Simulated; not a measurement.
The first iterations of a band of C2H7ClOSi (12 atoms, charge 0, multiplicity 1).

All numbers below come from an electronic-structure code, RKS B3LYP-D4/def2-SVP.

```
movable images  : 7
climbing image  : yes
spring          : 5.0 eV/Å²
optimiser       : quadratic models (default)
start path      : through a guess of the saddle point
force threshold : 0.05 eV/Å
iteration limit : 53
end points      : relaxed
```

Initial state:

```xyz
12
Properties=species:S:1:pos:R:3
C -1.968 -0.105 0.501
O -0.818 0.254 -0.245
C 0.380 -0.179 0.253
Si 1.769 0.209 -1.000
Cl 0.845 0.691 1.848
H -2.843 0.255 -0.056
H -2.037 -1.202 0.621
H -1.946 0.364 1.499
H 0.348 -1.240 0.565
H 1.820 1.678 -1.218
H 1.467 -0.491 -2.283
H 3.059 -0.290 -0.451
```

Final state:

```xyz
12
Properties=species:S:1:pos:R:3
C -1.917 -0.365 0.558
O -0.755 0.215 -0.090
C 0.608 -0.418 0.403
Si 1.854 0.000 -0.935
Cl 0.945 0.573 1.907
H -2.810 0.121 0.141
H -1.884 -1.432 0.319
H -1.835 -0.213 1.643
H -0.761 1.191 0.028
H 1.972 1.465 -1.283
H 1.474 -0.718 -2.189
H 3.186 -0.475 -0.467
```

| iteration | highest image above the first end (eV) | largest band force component (eV/Å) |
| --- | --- | --- |
| 1 | 54.046 | 298.260 |
| 2 | 19.773 | 88.487 |
| 3 | 12.997 | 52.928 |
| 4 | 7.899 | 22.403 |
| 5 | 5.710 | 8.601 |
| 6 | 4.856 | 2.271 |
| 7 | 4.403 | 1.981 |
| 8 | 4.451 | 2.671 |
| 9 | 4.223 | 2.327 |
| 10 | 4.002 | 1.184 |
| 11 | 3.923 | 2.273 |
| 12 | 3.837 | 0.723 |
| 13 | 3.907 | 2.344 |
| 14 | 3.948 | 0.673 |

Does the band converge within its limit, and where does its top end?

The forces met the threshold. It ended after 44 iterations with the highest image 3.601 eV above the first end. Neighbouring images differ by up to 2.8 eV, so the band resolves the path poorly. A vibrational analysis at the climbing image gives one clearly imaginary mode, 96i cm⁻¹: a first-order saddle point. The orbitals stay closed-shell, which can raise the energy where a bond breaks towards radicals; this wasn't checked here.

Run time: 13 min on 2 threads of Intel(R) Xeon(R) Platinum 8488C (Sapphire Rapids), on a shared host, peak memory 0.3 GiB.
